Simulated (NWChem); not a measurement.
|  | SMILES | formula | geometry optimised at |
|---|---|---|---|
| A | [SeH][Zn][SeH] | ZnH2Se2 | PBE0/def2-SVP |
| B | [SeH][Be][SeH] | BeH2Se2 | PBE0/def2-SVP |
| C | [SeH][Cd][SeH] | CdH2Se2 | PBE0/def2-SVP |
| D | [SeH][Te][SeH] | H2TeSe2 | PBE0/def2-SVP |

Q: Rank by static isotropic polarisability, lowest first, as NWChem gives it at PBE0/def2-SVPD; def2 core potentials past Kr. Flexible species stand in one conformer each, which need not be the lowest.

A: B (75.9 bohr³), A (87.8 bohr³), C (97.4 bohr³), D (105.6 bohr³)
